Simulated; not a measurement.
Results of a calculation; reference values are marked as such.
Species: the radon ion Rn13+. Configuration: [Xe] 4f14 5d5 (the NIST ground configuration). Code: a radial shooting solver on a logarithmic mesh with Libxc functionals. Model: non-relativistic Kohn-Sham, LB94 model potential, spin-polarised, spherical densities, point nucleus; open shells are filled with parallel spins first (spin-orbit coupling, left out, can overturn this in heavy ions); relativity is left out, which matters for an element this heavy.

Radial electron density D(r) = 4 pi r^2 rho(r):

```
   r/bohr * D(r) (the largest magnitude, 158, reaches the edge; | marks zero)
0.0006734 |*
0.0007777 |*
 0.000891 |*
 0.001029 | *
 0.001188 | *
 0.001373 |  *
 0.001585 |   *
 0.001831 |    *
 0.002097 |     *
 0.002422 |       *
 0.002797 |         *
  0.00323 |           *
 0.003731 |              *
 0.004309 |                 *
 0.004936 |                    *
 0.005701 |                        *
 0.006584 |                           *
 0.007604 |                               *
 0.008781 |                                  *
  0.01014 |                                    *
  0.01162 |                                     *
  0.01342 |                                      *
   0.0155 |                                     *
   0.0179 |                                    *
  0.02067 |                                   *
  0.02368 |                                   *
  0.02735 |                                    *
  0.03158 |                                        *
  0.03648 |                                            *
  0.04212 |                                                  *
  0.04865 |                                                     *
  0.05574 |                                                      *
  0.06437 |                                                    *
  0.07434 |                                                *
  0.08585 |                                             *
  0.09915 |                                              *
   0.1145 |                                                 *
   0.1312 |                                                   *
   0.1515 |                                                  *
    0.175 |                                            *
   0.2021 |                                    *
   0.2334 |                                *
   0.2674 |                                *
   0.3088 |                                   *
   0.3566 |                                    *
   0.4118 |                               *
   0.4756 |                      *
   0.5493 |              *
   0.6293 |          *
   0.7268 |        *
   0.8394 |       *
   0.9694 |      *
    1.119 |   *
    1.293 | *
    1.481 |*
    1.711 *
    1.976 *
    2.282 *
    2.635 *
    3.043 *
```

D(r) has 4 maxima, at r = 0.0132, 0.0540, 0.138, 0.337 bohr, and minima at 0.0226, 0.0915, 0.245 bohr, inside which lie 1.92, 11.49, 30.76 electrons.

Cost: the run behind this took 0.31 s of wall time on one thread (processor not recorded).
